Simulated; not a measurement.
Born–Oppenheimer molecular dynamics of GaH₂OS (5 atoms, charge 0, multiplicity 2). It starts at the highest image of a converged band. Of that band: Neighbouring images differ by up to 1.5 eV, so the band resolves the path poorly. A vibrational analysis at the climbing image gives one clearly imaginary mode, 85i cm⁻¹: a first-order saddle point.

Theory: UKS B3LYP/def2-SVPD.

```
ensemble                      : NVE (velocity Verlet)
time step                     : 0.5 fs
steps asked                   : 200
starting velocities drawn for : 100 K
seed                          : 5207
```

Frames 2.5 fs apart, positions in Å.

Velocities at 15.0 fs (Å/ps):

```
O 1.17 0.90 -0.92
S -0.14 -0.17 -0.06
Ga -0.31 -0.03 -0.13
H -1.63 2.04 13.35
H 9.13 -9.06 12.27
```

```xyz
5
Properties=species:S:1:pos:R:3 time_fs=15.0 energy_less_start_eV=0.010 T=75
O -0.755 -0.032 -0.667
S -0.792 0.324 1.037
Ga 1.372 0.907 -0.484
H -0.927 -0.969 -0.788
H 1.232 -0.220 0.907
5
Properties=species:S:1:pos:R:3 time_fs=17.5 energy_less_start_eV=0.019 T=51
O -0.752 -0.029 -0.669
S -0.793 0.324 1.037
Ga 1.371 0.907 -0.484
H -0.932 -0.976 -0.757
H 1.252 -0.239 0.932
5
Properties=species:S:1:pos:R:3 time_fs=20.0 energy_less_start_eV=0.032 T=18
O -0.750 -0.027 -0.672
S -0.793 0.324 1.037
Ga 1.371 0.907 -0.484
H -0.935 -0.985 -0.733
H 1.269 -0.246 0.942
5
Properties=species:S:1:pos:R:3 time_fs=22.5 energy_less_start_eV=0.031 T=21
O -0.748 -0.026 -0.675
S -0.792 0.324 1.038
Ga 1.370 0.906 -0.483
H -0.930 -0.973 -0.721
H 1.279 -0.241 0.935
5
Properties=species:S:1:pos:R:3 time_fs=25.0 energy_less_start_eV=0.022 T=43
O -0.746 -0.026 -0.677
S -0.792 0.325 1.039
Ga 1.369 0.906 -0.483
H -0.923 -0.969 -0.727
H 1.284 -0.225 0.911
5
Properties=species:S:1:pos:R:3 time_fs=27.5 energy_less_start_eV=0.011 T=71
O -0.745 -0.026 -0.678
S -0.791 0.326 1.040
Ga 1.368 0.905 -0.482
H -0.916 -0.983 -0.749
H 1.284 -0.201 0.877
5
Properties=species:S:1:pos:R:3 time_fs=30.0 energy_less_start_eV=0.012 T=69
O -0.744 -0.027 -0.679
S -0.789 0.327 1.040
Ga 1.367 0.904 -0.481
H -0.903 -0.983 -0.780
H 1.281 -0.177 0.842
5
Properties=species:S:1:pos:R:3 time_fs=32.5 energy_less_start_eV=0.024 T=39
O -0.744 -0.029 -0.680
S -0.788 0.328 1.041
Ga 1.366 0.904 -0.481
H -0.886 -0.970 -0.812
H 1.276 -0.162 0.818
5
Properties=species:S:1:pos:R:3 time_fs=35.0 energy_less_start_eV=0.028 T=28
O -0.744 -0.029 -0.680
S -0.787 0.329 1.041
Ga 1.365 0.903 -0.480
H -0.872 -0.975 -0.840
H 1.270 -0.164 0.815
5
Properties=species:S:1:pos:R:3 time_fs=37.5 energy_less_start_eV=0.024 T=38
O -0.743 -0.029 -0.681
S -0.785 0.330 1.041
Ga 1.365 0.903 -0.480
H -0.860 -0.984 -0.856
H 1.264 -0.182 0.833
5
Properties=species:S:1:pos:R:3 time_fs=40.0 energy_less_start_eV=0.015 T=62
O -0.743 -0.029 -0.682
S -0.783 0.331 1.040
Ga 1.364 0.903 -0.480
H -0.848 -0.975 -0.851
H 1.256 -0.211 0.864
5
Properties=species:S:1:pos:R:3 time_fs=42.5 energy_less_start_eV=0.014 T=63
O -0.743 -0.028 -0.683
S -0.781 0.331 1.039
Ga 1.363 0.903 -0.480
H -0.839 -0.973 -0.832
H 1.247 -0.242 0.898
```

Of the whole run (100 fs, mean temperature of the second half 51 K): The conserved energy stayed within 0.03 meV per atom of its start (net change 0.013 meV per atom), so the integration is sound. The temperature averaged 0.51 of the 100 K drawn at the start: a run that starts near a minimum puts about half its kinetic energy into the potential. A run of 0.1 ps of so small a system gives no equilibrium averages.

Run time: 14 min on 2 threads of Arm Neoverse V1 (shared host), peak memory 0.3 GiB.
